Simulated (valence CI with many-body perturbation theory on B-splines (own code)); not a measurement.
# At⁷⁹⁺: electric-dipole lines

Level of theory: relativistic CI+MBPT: four valence electrons over a frozen Dirac-Fock core [He], a basis of 11 s, 11 p, 9 d, 7 f, 5 g, 2 h, 1 i functions for each j, with the one-electron correlation potential Σ1, the two-electron term Σ2, the three-electron term Σ3, Breit, model QED; selected CI, second order for the rest (own B-spline code, finite nucleus).

The last digits are not significant, and no measured levels were compared; by estimate large intervals hold to a few tenths of a per cent, small ones and those within an open d or f shell to about a per cent. Among the levels kept, up to 270 cm⁻¹ of a level comes from second order outside the variational space, and about a tenth of that is noise between levels of different J, which matters for small intervals.

Lines 101 to 150 of 228 in falling wavelength, among levels below 18805 eV, chosen from the strongest by gf and those to the six lowest levels. Wavelengths and rates use the calculated energies. Electric multipoles are in the length gauge, E1 and E2 with the static RPA response of the core. Weak lines are less certain than strong ones. Lines between different terms over intervals too small for the method are left out, as are lines whose strength nearly cancels. The highest levels of a list are the least certain.

Levels are named by their leading jj configuration (3d3/2^4 stands for four electrons in 3d with j = 3/2), which in mixed levels can hold well under half, so a name can repeat and another be missing. Letters in brackets count levels of one name in rising energy.

```tsv
λ vac (Å)	Upper	Lower	A (s⁻¹)	log gf	Branch %
3.816	(2p1/2^2 2p3/2^2) J=2	(2s 2p1/2^2 2p3/2) J=2	3.88e+13	-0.37	51.9
3.784	(2p1/2 2p3/2^3) J=2	(2s 2p1/2 2p3/2^2) J=3	1.96e+13	-0.68	17.3
1.061	(2s 2p1/2^2 3s) J=1	(2s 2p1/2^2 2p3/2) J=1	7.46e+13	-1.42	15.7
1.057	(2s 2p1/2^2 3s) J=0	(2s 2p1/2^2 2p3/2) J=1	4.49e+14	-1.12	100.0
1.056	(2p1/2^2 2p3/2 3s) J=2	(2p1/2^2 2p3/2^2) J=2	2.39e+14	-0.70	85.3
1.055	(2p1/2^2 2p3/2 3s) J=1	(2p1/2^2 2p3/2^2) J=2	3.95e+14	-0.70	66.1
1.053	(2s 2p1/2 2p3/2 3s) J=1 [b]	(2s 2p1/2 2p3/2^2) J=2 [b]	3.42e+14	-0.77	48.8
1.052	(2s 2p1/2 2p3/2 3s) J=3	(2s 2p1/2 2p3/2^2) J=3	2.15e+14	-0.60	62.7
1.052	(2s 2p1/2 2p3/2 3s) J=2 [a]	(2s 2p1/2 2p3/2^2) J=2 [a]	2.14e+14	-0.75	70.6
1.052	(2s 2p1/2^2 3s) J=1	(2s 2p1/2^2 2p3/2) J=2	4.02e+14	-0.70	84.3
1.050	(2s^2 2p1/2 3s) J=1	(2s^2 2p1/2 2p3/2) J=2	3.94e+14	-0.71	69.7
1.049	(2s 2p1/2 2p3/2 3s) J=2 [b]	(2s 2p1/2 2p3/2^2) J=3	3.30e+14	-0.57	53.5
1.049	(2s^2 2p1/2 3s) J=0	(2s^2 2p1/2 2p3/2) J=1	4.77e+14	-1.10	100.0
1.049	(2s^2 2p1/2 3s) J=1	(2s^2 2p1/2 2p3/2) J=1	7.79e+13	-1.41	13.8
1.049	(2s 2p1/2 2p3/2 3s) J=1 [a]	(2s 2p1/2 2p3/2^2) J=2 [a]	3.60e+14	-0.75	56.7
1.048	(2s^2 2p3/2 3s) J=2	(2s^2 2p3/2^2) J=2	2.43e+14	-0.70	67.5
1.047	(2s^2 2p3/2 3s) J=1	(2s^2 2p3/2^2) J=2	4.01e+14	-0.70	58.4
0.9761	(2s 2p1/2^2 3d3/2) J=1	(2s 2p1/2^2 2p3/2) J=1	3.58e+14	-0.81	81.3
0.9756	(2s 2p1/2^2 3d3/2) J=2	(2s 2p1/2^2 2p3/2) J=1	2.21e+13	-1.80	4.4
0.9680	(2s 2p1/2^2 3d3/2) J=1	(2s 2p1/2^2 2p3/2) J=2	7.84e+13	-1.48	17.8
0.9678	(2s 2p1/2 2p3/2 3d3/2) J=2 [a]	(2s 2p1/2 2p3/2^2) J=2 [a]	2.55e+14	-0.75	26.9
0.9675	(2s 2p1/2^2 3d3/2) J=2	(2s 2p1/2^2 2p3/2) J=2	4.64e+14	-0.49	91.4
0.9674	(2s^2 2p1/2 3d3/2) J=2	(2s^2 2p1/2 2p3/2) J=2	4.24e+14	-0.53	89.3
0.9665	(2s 2p1/2 2p3/2 3d3/2) J=2 [b]	(2s 2p1/2 2p3/2^2) J=3	3.55e+14	-0.60	10.1
0.9660	(2s^2 2p1/2 3d3/2) J=2	(2s^2 2p1/2 2p3/2) J=1	4.71e+13	-1.48	9.9
0.9652	(2s^2 2p1/2 3d3/2) J=1	(2s^2 2p1/2 2p3/2) J=2	7.49e+13	-1.50	1.8
0.9642	(2s^2 2p3/2 3d3/2) J=2	(2s^2 2p3/2^2) J=2	2.90e+14	-0.69	9.5
0.9639	(2s^2 2p1/2 3d3/2) J=1	(2s^2 2p1/2 2p3/2) J=1	3.99e+14	-0.78	9.7
0.9635	(2s^2 2p3/2 3d3/2) J=3	(2s^2 2p3/2^2) J=2	8.98e+13	-1.06	3.2
0.9631	(2s^2 2p3/2 3d3/2) J=1	(2s^2 2p3/2^2) J=2	5.09e+14	-0.67	14.4
0.9587	(2s 2p1/2^2 3d5/2) J=2	(2s 2p1/2^2 2p3/2) J=1	2.42e+15	0.22	90.2
0.9531	(2s 2p1/2 2p3/2 3p3/2) J=3 [a]	(2s^2 2p3/2^2) J=2	1.04e+13	-2.01	14.9
0.9523	(2s 2p1/2^2 3d5/2) J=3	(2s 2p1/2^2 2p3/2) J=2	2.71e+15	0.41	100.0
0.9522	(2s^2 2p3/2 3d5/2) J=1	(2s^2 2p3/2^2) J=0	2.60e+15	0.03	89.6
0.9514	(2s^2 2p1/2 3d5/2) J=2	(2s^2 2p1/2 2p3/2) J=2	2.72e+14	-0.73	10.2
0.9510	(2s^2 2p1/2 3d5/2) J=3	(2s^2 2p1/2 2p3/2) J=2	2.71e+15	0.41	100.0
0.9509	(2s 2p1/2 2p3/2 3p3/2) J=2 [a]	(2s^2 2p3/2^2) J=2	1.15e+14	-1.11	20.2
0.9508	(2s 2p1/2^2 3d5/2) J=2	(2s 2p1/2^2 2p3/2) J=2	2.28e+14	-0.81	8.5
0.9501	(2s^2 2p1/2 3d5/2) J=2	(2s^2 2p1/2 2p3/2) J=1	2.38e+15	0.21	89.7
0.9492	(2s^2 2p3/2 3d5/2) J=2	(2s^2 2p3/2^2) J=2	1.49e+15	0.00	91.9
0.9486	(2s 2p1/2 2p3/2 3p3/2) J=2 [b]	(2s^2 2p3/2^2) J=2	4.00e+14	-0.57	46.8
0.9482	(2s^2 2p3/2 3d5/2) J=3	(2s^2 2p3/2^2) J=2	2.67e+15	0.40	92.7
0.9474	(2s 2p1/2 2p3/2 3p3/2) J=1 [b]	(2s^2 2p3/2^2) J=2	1.29e+13	-2.28	1.3
0.9472	(2s 2p1/2 2p3/2 3p3/2) J=3 [b]	(2s^2 2p3/2^2) J=2	1.79e+15	0.23	85.3
0.9466	(2s^2 2p3/2 3d5/2) J=1	(2s^2 2p3/2^2) J=2	2.39e+14	-1.02	8.2
0.9465	(2s 2p1/2^2 3p3/2) J=2	(2s^2 2p1/2 2p3/2) J=2	1.24e+13	-2.08	8.7
0.9452	(2s 2p1/2^2 3p3/2) J=2	(2s^2 2p1/2 2p3/2) J=1	1.20e+14	-1.10	84.7
0.9426	(2s 2p1/2 2p3/2 3p3/2) J=3 [c]	(2s^2 2p3/2^2) J=2	6.45e+13	-1.22	13.9
0.9411	(2s 2p1/2 2p3/2 3p3/2) J=2 [d]	(2s^2 2p3/2^2) J=2	1.41e+13	-2.03	3.4
0.8588	(2s 2p1/2 2p3/2 3s) J=2 [b]	(2s 2p1/2^2 2p3/2) J=1	1.22e+13	-2.17	2.0
```

Run time: the run behind this needed 3.3 min on one thread of Arm Neoverse V2. The host was shared with other jobs, which can slow a run.
